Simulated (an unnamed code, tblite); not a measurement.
Forces on fac-Cr(maa)3 (C15H21CrO9) at its PBE-D4/def2-SVP geometry. Charge 0, multiplicity 4.

The xTB rows come from tblite. Single mean-field runs in def2-TZVP are fitted with def2-universal-jkfit.

GFN2-xTB (tblite), largest force 1.39 eV/Å:

```xyz
46
positions Å, forces eV/Å
Cr   -0.256   -0.222    0.036   -0.059   -0.057    0.006
O    -0.055   -2.116    0.390    0.886   -0.699   -0.809
C     0.704   -2.956   -0.229   -0.436    0.607    0.270
C     0.589   -4.381    0.259   -0.043   -0.581    0.193
C     1.582   -2.643   -1.275   -0.103    0.125    0.097
C     1.735   -1.324   -1.778   -0.403    0.305    0.356
O     2.626   -1.196   -2.784    0.033    0.329   -0.130
C     2.796    0.118   -3.318    0.057    0.159   -0.086
O     1.133   -0.280   -1.385    0.496   -0.932   -0.282
H     0.810   -4.417    1.345   -0.091    0.031   -0.631
H    -0.460   -4.724    0.138    0.613    0.210    0.029
H     1.264   -5.072   -0.278   -0.383    0.442    0.295
H     2.187   -3.431   -1.740   -0.351    0.489    0.275
H     3.537    0.020   -4.132   -0.376    0.020    0.418
H     3.168    0.821   -2.545   -0.170   -0.397   -0.320
H     1.840    0.517   -3.715    0.416   -0.257    0.196
O    -1.625   -0.094    1.401    0.429    0.215    1.302
C    -1.460    0.100    2.665    0.044   -0.144   -0.778
C    -2.737    0.095    3.471   -0.514   -0.003    0.333
C    -0.229    0.300    3.304   -0.025   -0.020   -0.188
C     1.006    0.310    2.603   -0.197   -0.105   -0.576
O     2.096    0.520    3.372    0.310   -0.002   -0.176
C     3.356    0.528    2.696    0.180    0.014   -0.055
O     1.181    0.148    1.359   -0.218    0.148    1.061
H    -3.431    0.859    3.064    0.422   -0.411    0.245
H    -3.241   -0.886    3.351    0.329    0.553    0.082
H    -2.565    0.289    4.546   -0.060   -0.108   -0.643
H    -0.192    0.455    4.389   -0.005   -0.084   -0.656
H     4.117    0.706    3.478   -0.408   -0.090   -0.377
H     3.396    1.330    1.931   -0.089   -0.356    0.391
H     3.545   -0.440    2.189   -0.152    0.426    0.273
O    -1.603   -0.596   -1.305   -0.617    1.093   -0.593
C    -2.299    0.255   -1.980    0.466   -0.407    0.496
C    -3.314   -0.365   -2.911   -0.414   -0.246   -0.380
C    -2.177    1.648   -1.903    0.112   -0.125    0.089
C    -1.241    2.290   -1.050    0.265   -0.491    0.268
O    -1.251    3.639   -1.105    0.231    0.160    0.219
C    -0.326    4.316   -0.251    0.114    0.121    0.090
O    -0.416    1.736   -0.264   -0.724    0.419   -0.706
H    -2.797   -1.049   -3.615   -0.279    0.422    0.390
H    -4.016   -0.989   -2.321    0.401    0.397   -0.319
H    -3.885    0.389   -3.482    0.362   -0.415    0.356
H    -2.819    2.291   -2.519    0.401   -0.373    0.372
H    -0.491    5.395   -0.420    0.062   -0.555    0.067
H     0.721    4.044   -0.499   -0.527    0.089    0.056
H    -0.504    4.062    0.815    0.018    0.082   -0.520
```

revPBE-D4/def2-TZVP (unnamed code), largest force 0.70 eV/Å:

```
Cr 0.064 0.056 -0.009
O -0.033 -0.208 0.103
C 0.191 0.053 -0.245
C -0.055 -0.276 0.133
C 0.072 -0.117 -0.044
C -0.214 -0.132 0.260
O 0.201 -0.375 -0.118
C 0.030 0.671 -0.213
O 0.087 0.029 -0.080
H -0.032 0.007 -0.273
H 0.264 0.083 0.008
H -0.165 0.192 0.128
H -0.193 0.211 0.158
H -0.195 -0.009 0.222
H -0.078 -0.209 -0.197
H 0.256 -0.134 0.087
O -0.214 0.002 0.096
C 0.271 0.031 0.159
C -0.286 -0.007 0.123
C -0.019 0.022 0.141
C -0.339 -0.053 -0.116
O -0.084 0.060 0.430
C 0.582 -0.013 -0.398
O 0.105 0.031 0.055
H 0.181 -0.172 0.114
H 0.140 0.234 0.043
H -0.025 -0.047 -0.279
H -0.044 -0.049 -0.319
H -0.228 -0.047 -0.183
H -0.022 -0.193 0.226
H -0.057 0.246 0.165
O -0.140 -0.125 -0.142
C 0.006 0.315 0.017
C -0.191 -0.170 -0.177
C -0.091 0.065 -0.092
C -0.073 -0.351 -0.051
O -0.291 0.172 -0.284
C 0.477 0.263 0.447
O 0.020 0.120 -0.007
H -0.123 0.186 0.160
H 0.164 0.174 -0.139
H 0.158 -0.179 0.154
H 0.175 -0.217 0.170
H 0.017 -0.295 0.022
H -0.286 0.077 0.035
H 0.017 0.078 -0.291
```

r2SCAN-D4/def2-TZVP (unnamed code), largest force 0.70 eV/Å:

```
Cr 0.079 0.067 -0.012
O 0.334 -0.446 -0.262
C 0.030 0.253 -0.129
C -0.047 -0.247 0.118
C 0.008 -0.022 0.006
C -0.221 0.142 0.199
O -0.183 -0.109 0.229
C 0.038 0.661 -0.216
O 0.338 -0.558 -0.194
H -0.089 0.041 -0.518
H 0.495 0.187 0.036
H -0.315 0.358 0.243
H -0.319 0.390 0.251
H -0.382 -0.010 0.434
H -0.172 -0.407 -0.359
H 0.468 -0.261 0.195
O 0.019 0.081 0.611
C 0.260 -0.016 -0.118
C -0.254 -0.005 0.111
C -0.016 0.006 0.017
C -0.126 -0.059 -0.299
O -0.292 -0.039 -0.105
C 0.580 -0.009 -0.385
O -0.098 0.109 0.664
H 0.352 -0.348 0.183
H 0.268 0.455 0.047
H -0.053 -0.090 -0.525
H -0.040 -0.082 -0.556
H -0.441 -0.092 -0.363
H -0.068 -0.380 0.419
H -0.137 0.467 0.297
O -0.365 0.360 -0.344
C 0.165 0.148 0.179
C -0.170 -0.150 -0.159
C -0.013 -0.003 -0.021
C 0.126 -0.275 0.130
O -0.057 -0.304 -0.045
C 0.470 0.269 0.437
O -0.428 0.296 -0.439
H -0.220 0.340 0.339
H 0.343 0.314 -0.255
H 0.294 -0.342 0.289
H 0.320 -0.347 0.308
H 0.040 -0.575 0.048
H -0.552 0.117 0.070
H 0.033 0.115 -0.558
```

Wall-clock times with 46 atoms in the input: revPBE-D4/def2-TZVP single point in the unnamed code, 24 s on one NVIDIA H100 GPU, with 2 threads; r2SCAN-D4/def2-TZVP single point in the unnamed code, 26 s on one NVIDIA H100 GPU, with 2 threads. They ran on 2 threads of AMD EPYC 7R13, plus one NVIDIA H100 GPU. The hosts and some GPUs were shared, and the unnamed code was a development build.
